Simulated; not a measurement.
Reactions of `N[SiH2]SS`.

Program: an electronic-structure code. Geometries: PBE0-D4/def2-TZVP. ΔE: electronic, gas phase. CCSD(T)/CBS is the MP2 limit (def2-TZVPP, def2-QZVPP) plus CCSD(T) − MP2 in def2-TZVPP, frozen cores. This one scheme is used for every species. Functionals use def2-TZVPP. B3LYP here is the variant with VWN-RPA as its local correlation; programs differ in this. Open shells (•) are unrestricted, without spin–orbit coupling. Each species was taken in one conformer, which may not be the lowest.

```tsv
reaction	CCSD(T)/CBS(def2) (eV)
`N[SiH2]SS` + CH₃SH → `SC[SiH2]SS` + NH₃	0.65
`N[SiH2]SS` + `N[Si](O)(F)F` → `N[SiH2]O[Si](N)(F)F` + `SS`	-0.58
`N[SiH2]SS` → `[SH]`• + `N[SiH2][S]`•	2.97
`N[SiH2]SS` + HCl → `SS[SiH2]Cl` + NH₃	?
`N[SiH2]SS` + H₂O → `O[SiH2]SS` + NH₃	-0.39
```

**Question.** Fill in the missing values. (An estimate is asked.)

**Answer.** The calculation gave: `N[SiH2]SS` + HCl → `SS[SiH2]Cl` + NH₃: -0.42 eV.

Largest T1 diagnostic: 0.017, for `N[SiH2][S]`•.

Wall-clock times of runs on species here: MP2/def2-QZVPP single point (7 runs), 9 to 47 s each. They ran on 2 to 4 threads of various AMD EPYC, Arm Neoverse and Intel Xeon processors (where recorded), plus one NVIDIA H100 GPU for one of the runs. Some shared hosts and GPUs; development build.
